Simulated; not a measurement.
The numbers below are computed, except where a source is named.
Polarisability of neutral astatine, [Hg] 6p5, at imaginary frequency. Level of theory: scalar-relativistic Kohn-Sham, LB94 model potential, spin-unpolarised, spherical densities, finite nucleus; Fermi nuclear charge, rms radius 5.5391 fm (a radial shooting solver on a logarithmic mesh with Libxc functionals). Response by self-consistent Sternheimer equations with the Hartree and adiabatic LDA kernel, the relativistic mass of each level held fixed and spin-orbit coupling left out.

w (hartree),alpha1(iw) (bohr^3)
0.00266,36.95
0.0143,36.90
0.0360,36.61
0.0697,35.70
0.118,33.64
0.186,29.95
0.280,24.66
0.413,18.56
0.605,12.78
0.892,8.116
1.35,4.819
2.12,2.660
3.59,1.283
6.94,0.4718
17.5,0.1091

Static values: alpha1 = 36.95 bohr^3 (5.476 angstrom^3; uncoupled 60.89). C6 = 443.7, triple-dipole C9 = 11560 atomic units. One-pole (London) frequency 4 C6 / (3 alpha1^2) = 0.433 hartree, against 0.407 for minus the highest occupied eigenvalue. Recommended static value: 42 bohr^3 (Schwerdtfeger and Nagle, 2023 table).

Beside tabulated values, note that spin-unpolarised runs miss the spin-polarisation part of the exchange energy of open shells.

Run time: the calculation behind this needed 1.2 s of wall time on one thread (processor not recorded).
